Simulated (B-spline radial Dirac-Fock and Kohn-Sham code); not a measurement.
## Es⁴⁶⁺: eigenvalues, ΔSCF and the reference

System: the Es⁴⁶⁺ ion in the configuration [Kr] 4d10 4f7.

The density-functional columns are spherical, spin-unpolarised Dirac-Kohn-Sham results without Breit or QED terms: −ε is minus the orbital energy of the initial state and ΔSCF the difference of two total energies. The reference in the last column comes from ΔSCF Dirac-Fock with Breit, self-energy and vacuum polarisation, finite nucleus, configuration average. All numbers are from a radial B-spline solver, in eV; a selection of levels is shown. The Kohn-Sham columns are given as differences from the reference. For the 1s level of heavy atoms much of the gap between ΔSCF and the reference is the Breit and QED part, -956.1 eV here; for other levels the error of the functional can be larger.

```csv
level,LDA −ε − DF,LDA ΔSCF − DF,Dirac-Fock
K,+61.1,+962.6,140426.4
L1,-209.3,-12.0,28809.0
L2,-120.1,+133.4,27884.3
L3,-182.2,+10.8,22399.4
M1,-143.0,-67.3,8963.1
M2,-114.2,-33.0,8545.7
M3,-116.7,-46.2,7233.4
M4,-91.2,-9.5,6596.3
M5,-95.0,-16.7,6344.6
N1,-78.8,-38.5,3706.4
N2,-65.3,-24.4,3513.3
N3,-65.5,-28.4,3121.4
N4,-45.7,-7.5,2819.9
N5,-46.5,-9.2,2746.6
"N6,7",-38.3,+2.0,2371.0
```

Values without a named source are computed, but for edge energies of neutral atoms, which are taken from tables.
